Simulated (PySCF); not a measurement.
Series: inverted singlet-triplet and singlet-fission chromophores. All species are isolated molecules in the gas phase. Each species was relaxed from one start; no search for lower structures was made at this level. Strings in code marks are SMILES.

The S1 excitation (TDA) from two functionals at the same geometries (PBE-D3(BJ)/def2-SVP), both in PySCF: PBE-D3(BJ)/def2-SVP and ωB97X-D3(BJ)/def2-SVP. Excitations are Tamm–Dancoff values on a coarser integration grid. The basis has no diffuse functions, so Rydberg states are missing or too high.

```
species                                     PBE-D3(BJ)/def2-SVP (eV)  ωB97X-D3(BJ)/def2-SVP (eV)
------------------------------------------  ------------------------  --------------------------
pentalene `C1=CC2=CC=CC2=C1`                                    1.44                        1.88
azulene `c1ccc2cccc-2cc1`                                       2.37                        2.55
sesquifulvalene `C1=CC=CC(=C2C=CC=C2)C=C1`                      1.54                        2.90
```

Over these rows, drawn at random from the members with no instability flagged (it was tested for open shells, ions and some series alone), PBE minus ωB97X-D3(BJ): mean -0.66 eV, from -1.36 eV to -0.19 eV.
